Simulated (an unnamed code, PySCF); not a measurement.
Energy difference R1 → P1, each structure at its B3LYP-D3(BJ)/def2-TZVP stationary point, reached from a drawn start; harmonic modes at that level show minima.
R1, BGeH7O2 (SMILES B[O][GeH3].O) (charge 0, multiplicity 1):
```xyz
11

O      0.1830    -0.9885     0.4423
Ge    -1.5651    -0.7164     0.7804
H     -1.9986    -1.8704     1.6967
H     -2.2884    -0.7829    -0.5720
H     -1.7323     0.6524     1.4582
B      1.1502    -0.0499     0.5357
H      0.9511     1.0037     1.0769
H      2.2577    -0.3595     0.1940
O      0.6836     1.0410    -1.6673
H      1.0191     0.3261    -2.2201
H      1.3397     1.7446    -1.7251
```
P1, BGeH7O2 (SMILES BO.[OH][GeH3]) (charge 0, multiplicity 1, Z-matrix in Å and degrees):
```
O
H 1 0.9626
Ge 1 1.8114 2 113.78
H 3 1.5288 1 103.28 2 -177.37
H 3 1.5377 4 112.62 1 116.53
H 3 1.5378 4 112.59 5 126.31
H 1 1.7899 2 112.07 3 -140.47
O 7 0.9787 1 173.73 2 71.75
B 8 1.3417 7 113.59 1 -49.96
H 9 1.1953 8 118.05 7 179.87
H 9 1.2029 10 121.37 8 179.93
```

P less R. No zero-point or thermal terms; no spin–orbit coupling. One arrangement of each flexible species, with no search for the lowest. No counterpoise correction.

Programs: unnamed code; PySCF for the D3/D4 terms. All values are computed, each at the level named.

Estimate the reaction energy that r2SCAN-D4/def2-TZVPPD returns for this input.

-2.6 kcal/mol

Give the reaction energy at the level wB97X-V/def2-TZVPPD.

-2.8 kcal/mol

Estimate the reaction energy that CAM-B3LYP/def2-TZVPPD returns for this input.

-4.2 kcal/mol
